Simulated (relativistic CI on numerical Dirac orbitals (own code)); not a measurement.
Radial Dirac CI calculation of Fr III.

Command:

```sh
python run_levels.py task.json out
```

Input:

```
atom Fr  Z=87  charge=2  electrons=85
nucleus A=223  rms_radius_fm=5.6951
hamiltonian dirac-coulomb  breit=off  qed=on  c_scale=1
orbitals kli  potential=per-configuration
slater_scale 1
correlation none
mixing on
grid step=0.0125 r_max=86.5
scf mixing=0.4 start=green max_iterations=150 tolerance=2e-08 node_fill=0.05
configurations
  [Xe] 4f14 5d10 6s2 6p5
  [Xe] 4f14 5d10 6s2 6p4 6d
  [Xe] 4f14 5d10 6s 6p6
end
```

Output:

```
SCF 1: [Xe] 4f14 5d10 6s2 6p5
 iter      energy (Ha)   residual   last orbital (Ha)
    1    -24266.229816   3.00e+00     -1.79371
    2    -24303.259165   9.70e-01     -1.19811
    3    -24306.695017   3.00e-01     -1.06296
    4    -24306.962095   1.24e-01     -1.11506
    5    -24306.979877   2.09e-02     -1.09632
    6    -24306.978103   7.13e-03     -1.09019
    7    -24306.979474   1.44e-03     -1.09263
    8    -24306.979237   2.87e-04     -1.09223
    9    -24306.979278   2.42e-05     -1.09228
   10    -24306.979280   2.78e-06     -1.09229
   11    -24306.979281   3.83e-07     -1.09229
   12    -24306.979281   3.29e-08     -1.09229
   13    -24306.979281   7.67e-10     -1.09229
SCF 2: [Xe] 4f14 5d10 6s2 6p4 6d
 iter      energy (Ha)   residual   last orbital (Ha)
    1    -24266.101948   2.99e+00     -0.87526
    2    -24302.678018   9.69e-01     -0.58188
    3    -24306.091564   3.02e-01     -0.52905
    4    -24306.358838   1.18e-01     -0.55214
    5    -24306.374646   3.00e-02     -0.54433
    6    -24306.372661   7.23e-03     -0.53980
    7    -24306.373761   5.05e-04     -0.54078
    8    -24306.373852   1.78e-04     -0.54087
    9    -24306.373827   4.19e-05     -0.54084
   10    -24306.373832   9.41e-07     -0.54085
   11    -24306.373832   1.94e-07     -0.54085
   12    -24306.373832   5.37e-09     -0.54085
SCF 3: [Xe] 4f14 5d10 6s 6p6
 iter      energy (Ha)   residual   last orbital (Ha)
    1    -24265.780557   2.99e+00     -1.79371
    2    -24302.561016   9.69e-01     -1.19555
    3    -24305.986179   3.02e-01     -1.06240
    4    -24306.252080   1.22e-01     -1.11694
    5    -24306.269917   2.40e-02     -1.09789
    6    -24306.268325   7.31e-03     -1.09001
    7    -24306.269584   1.07e-03     -1.09260
    8    -24306.269412   2.98e-04     -1.09224
    9    -24306.269448   4.88e-05     -1.09230
   10    -24306.269454   1.74e-06     -1.09231
   11    -24306.269454   3.30e-07     -1.09232
   12    -24306.269454   1.15e-08     -1.09232
orbital energies (Ha): 5s -8.8052  5p1/2 -6.9338  5p3/2 -5.6353  5d3/2 -2.9350  5d5/2 -2.7556  6s -1.7507  6p1/2 -1.2728  6p3/2 -1.0923
configuration averages (Ha): Dirac-Coulomb, Breit, QED
  6s2 6p5                     -24306.979281    0.000000   21.314885
  6s2 6p4 6d                  -24306.373832    0.000000   21.314812
  6s 6p6                      -24306.269454    0.000000   21.312103
levels: no., configuration, term, J, E (cm-1), weight
   1 6s2 6p5                2P*  3/2              0.0  1.00
   2 6s2 6p5                2P*  1/2          41495.3  1.00
   3 6s2 6p4 6d             4D   5/2         106619.4  0.61
   4 6s2 6p4 6d             4D   3/2         106723.8  0.46
   5 6s2 6p4 6d             4D   7/2         107449.0  0.62
   6 6s2 6p4 6d             2P   1/2         108229.9  0.48
   7 6s2 6p4 6d             4F   9/2         110943.7  0.76
   8 6s2 6p4 6d             2S   1/2         112411.3  0.35
   9 6s2 6p4 6d             2F   7/2         113878.4  0.53
  10 6s2 6p4 6d             2D   3/2         120998.1  0.51
  11 6s2 6p4 6d             2D   5/2         126795.1  0.38
  12 6s2 6p4 6d             4F   3/2         130836.7  0.35
  13 6s2 6p4 6d             4F   5/2         132543.4  0.42
  14 6s2 6p4 6d             4P   1/2         141765.2  0.32
lowest total energy -24285.727418 Ha
end: converged
```

Against the reference input this run has: Breit term off. The reference run ends at -24255.094991 Ha with Breit and QED terms.

With so few configurations and no correlation, terms lie too far apart (by 10 to 50 % or more near neutrality), their order can be wrong, and levels of other configurations are missing.
